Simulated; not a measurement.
Results of a calculation; reference values are marked as such.
Lr+, 102 electrons, occupied as [Rn] 5f14 7s2. Level of theory: Dirac Kohn-Sham, PBE, spin-unpolarised, spherical densities, finite nucleus; Fermi nuclear charge, rms radius 5.95 fm (estimated from 0.836 A^(1/3) + 0.57 fm) (a radial shooting solver on a logarithmic mesh with Libxc functionals).

Normalised radial functions P(r) = r R(r) (large component), r in bohr:

r	6s1/2	6p3/2
0.001078	0.1044	0.0021
0.001255	0.1126	0.0028
0.001473	0.1214	0.0037
0.001729	0.1300	0.0049
0.002029	0.1382	0.0065
0.002362	0.1452	0.0085
0.002772	0.1514	0.0111
0.003253	0.1556	0.0146
0.003787	0.1572	0.0188
0.004444	0.1555	0.0244
0.005215	0.1493	0.0315
0.00612	0.1376	0.0403
0.007124	0.1204	0.0505
0.00836	0.0951	0.0635
0.009811	0.0618	0.0787
0.01151	0.0205	0.0961
0.0134	-0.0253	0.1142
0.01573	-0.0780	0.1339
0.01846	-0.1316	0.1526
0.02166	-0.1801	0.1677
0.02522	-0.2141	0.1756
0.02959	-0.2285	0.1730
0.03473	-0.2121	0.1546
0.04043	-0.1621	0.1192
0.04744	-0.0726	0.0613
0.05567	0.0461	-0.0150
0.06533	0.1733	-0.1009
0.07606	0.2728	-0.1769
0.08925	0.3190	-0.2301
0.1047	0.2741	-0.2329
0.1229	0.1294	-0.1698
0.1431	-0.0749	-0.0505
0.1679	-0.2947	0.1114
0.1971	-0.4282	0.2593
0.2294	-0.4021	0.3298
0.2692	-0.1914	0.2840
0.3159	0.1455	0.1093
0.3707	0.4703	-0.1430
0.4316	0.6225	-0.3661
0.5065	0.5199	-0.4818
0.5944	0.1584	-0.4094
0.6975	-0.3372	-0.1550
0.812	-0.7723	0.1856
0.9529	-1.0577	0.5441
1.118	-1.1145	0.8092
1.312	-0.9783	0.9300
1.528	-0.7491	0.9096
1.793	-0.4908	0.7806
2.104	-0.2778	0.5948
2.449	-0.1402	0.4129
2.874	-0.0580	0.2506
3.373	-0.0199	0.1337
3.958	-0.0055	0.0615
4.608	-0.0013	0.0251
5.407	-0.0002	0.0081
6.345	0.0000	0.0021
7.446	0.0000	0.0004
8.669	0.0000	0.0001
10.17	0.0000	0.0000

6s1/2: eigenvalue -78.103 eV, 5 radial nodes at r = 0.0124, 0.0525, 0.136, 0.296, 0.627 bohr, <r> = 1.18 bohr, 90 % of the charge inside 1.67 bohr. 6p3/2: eigenvalue -33.760 eV, 4 radial nodes at r = 0.0541, 0.151, 0.340, 0.750 bohr, <r> = 1.58 bohr, 90 % of the charge inside 2.30 bohr.

Time and hardware: the calculation behind this took 0.26 s on one thread (processor not recorded).
